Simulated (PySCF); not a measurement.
A series of related molecules.

All values: B3LYP/def2-SVPD (PySCF) at GFN2-xTB geometries, gas phase, one conformer each. Core orbitals are frozen in the response; Δα² is half the sum of the squared differences of the principal polarisabilities.

Task: Rank by polarisability anisotropy Δα, lowest first.
A. `[H]/[N:8]=[CH:7]\[CH2:6][O:5][Si@H:3]([C:2]#[N:1])[SiH3:4]` with C2–Si3–O5–C6 -53°, Si3–O5–C6–C7 -178°, O5–C6–C7–N8 1°
B. `[N:1]#[C:2][Si@H:3]([SiH3:4])[O:5][CH2:6][O:7][SiH3:8]` with C2–Si3–O5–C6 67°, Si3–O5–C6–O7 16°, O5–C6–O7–Si8 -167°
C. `[CH3:1][O:2][Si@@H:3]([SiH3:4])[C:5]#[N:6]` with C1–O2–Si3–Si4 -174°
D. `[N:1]#[C:2][Si@H:3]([SiH3:4])[O:5][CH2:6][CH2:7][OH:8]` with C2–Si3–O5–C6 173°, Si3–O5–C6–C7 47°, O5–C6–C7–O8 -63°, C6–C7–O8–H 169°
E. `[CH2:1]=[N:2][CH2:3][O:4][Si@H:5]([SiH3:6])[C:7]#[N:8]` with C1–N2–C3–O4 143°, N2–C3–O4–Si5 4°, C3–O4–Si5–Si6 48°

Result: B (1.61 Å³), E (2.27 Å³), C (3.31 Å³), D (3.64 Å³), A (4.37 Å³).

Task: Rank by HOMO–LUMO gap, highest first.
A. `N#C[Si@H]([SiH3])OCO[SiH3]`
B. `C=CCO[Si@@H]([SiH3])C#N`
C. `CO[Si@@H]([SiH3])C#N`
D. `C=NCO[Si@H]([SiH3])C#N`

Result: C (7.09 eV), A (6.74 eV), B (6.37 eV), D (5.98 eV).

All values together:

```json
{"SMILES": "CO[Si@@H]([SiH3])C#N", "change": "parent", "formula": "C2H7NOSi2", "μ (D)": "3.46", "HOMO (eV)": "-8.49", "LUMO (eV)": "-1.40", "α (Å³)": "12.79", "Δα (Å³)": "3.31", "electrons": "62", "α per electron (Å³)": "0.206"}
{"SMILES": "C=NCO[Si@H]([SiH3])C#N", "change": "H on C replaced by N=CH2", "formula": "C3H8N2OSi2", "μ (D)": "4.14", "HOMO (eV)": "-7.71", "LUMO (eV)": "-1.73", "α (Å³)": "15.55", "Δα (Å³)": "2.27", "electrons": "76", "α per electron (Å³)": "0.205"}
{"SMILES": "N#C[Si@H]([SiH3])OCCO", "change": "H on C replaced by CH2OH", "formula": "C3H9NO2Si2", "μ (D)": "6.90", "HOMO (eV)": "-7.99", "LUMO (eV)": "-0.98", "α (Å³)": "15.14", "Δα (Å³)": "3.64", "electrons": "78", "α per electron (Å³)": "0.194"}
{"SMILES": "N#C[Si@H]([SiH3])OCO[SiH3]", "change": "H on C replaced by OSiH3", "formula": "C2H9NO2Si3", "μ (D)": "3.70", "HOMO (eV)": "-8.06", "LUMO (eV)": "-1.32", "α (Å³)": "16.70", "Δα (Å³)": "1.61", "electrons": "86", "α per electron (Å³)": "0.194"}
{"SMILES": "[H]/N=C\\CO[Si@@H]([SiH3])C#N", "change": "H on C replaced by CH=NH", "formula": "C3H8N2OSi2", "μ (D)": "2.64", "HOMO (eV)": "-7.52", "LUMO (eV)": "-1.63", "α (Å³)": "15.45", "Δα (Å³)": "4.37", "electrons": "76", "α per electron (Å³)": "0.203"}
{"SMILES": "C=CCO[Si@@H]([SiH3])C#N", "change": "H on C replaced by vinyl", "formula": "C4H9NOSi2", "μ (D)": "3.49", "HOMO (eV)": "-7.78", "LUMO (eV)": "-1.41", "α (Å³)": "16.40", "Δα (Å³)": "4.20", "electrons": "76", "α per electron (Å³)": "0.216"}
```

Conformers: `[CH3:1][O:2][Si@@H:3]([SiH3:4])[C:5]#[N:6]` with C1–O2–Si3–Si4 -174°; `[CH2:1]=[N:2][CH2:3][O:4][Si@H:5]([SiH3:6])[C:7]#[N:8]` with C1–N2–C3–O4 143°, N2–C3–O4–Si5 4°, C3–O4–Si5–Si6 48°; `[N:1]#[C:2][Si@H:3]([SiH3:4])[O:5][CH2:6][CH2:7][OH:8]` with C2–Si3–O5–C6 173°, Si3–O5–C6–C7 47°, O5–C6–C7–O8 -63°, C6–C7–O8–H 169°; `[N:1]#[C:2][Si@H:3]([SiH3:4])[O:5][CH2:6][O:7][SiH3:8]` with C2–Si3–O5–C6 67°, Si3–O5–C6–O7 16°, O5–C6–O7–Si8 -167°; `[H]/[N:8]=[CH:7]\[CH2:6][O:5][Si@H:3]([C:2]#[N:1])[SiH3:4]` with C2–Si3–O5–C6 -53°, Si3–O5–C6–C7 -178°, O5–C6–C7–N8 1°; `[CH2:1]=[CH:2][CH2:3][O:4][Si@@H:5]([SiH3:6])[C:7]#[N:8]` with C1–C2–C3–O4 -132°, C2–C3–O4–Si5 176°, C3–O4–Si5–Si6 -174°.

Task: Give the shifts from the parent, `CO[Si@@H]([SiH3])C#N`.

Result: 
```
                      SMILES  change in μ (D)  change in HOMO (eV)  change in LUMO (eV)  change in mean α (Å³)
      C=NCO[Si@H]([SiH3])C#N            +0.68                +0.78                -0.33                  +2.76
       N#C[Si@H]([SiH3])OCCO            +3.44                +0.50                +0.42                  +2.35
  N#C[Si@H]([SiH3])OCO[SiH3]            +0.24                +0.43                +0.08                  +3.91
[H]/N=C\CO[Si@@H]([SiH3])C#N            -0.82                +0.97                -0.23                  +2.66
     C=CCO[Si@@H]([SiH3])C#N            +0.03                +0.71                -0.01                  +3.61
```

Task: How closely does the mean polarisability follow the number of electrons in this set?

Result: The correlation coefficient is 0.91; α per electron runs from 0.194 to 0.216 Å³.

Time and hardware: 6 timed runs behind this (TDDFT B3LYP/def2-SVPD; inputs of 13 to 17 atoms) took 25 s to 1.9 min of wall time each (median 68 s), on one thread of various Arm Neoverse processors. The hosts were shared with other jobs, which can slow a run.
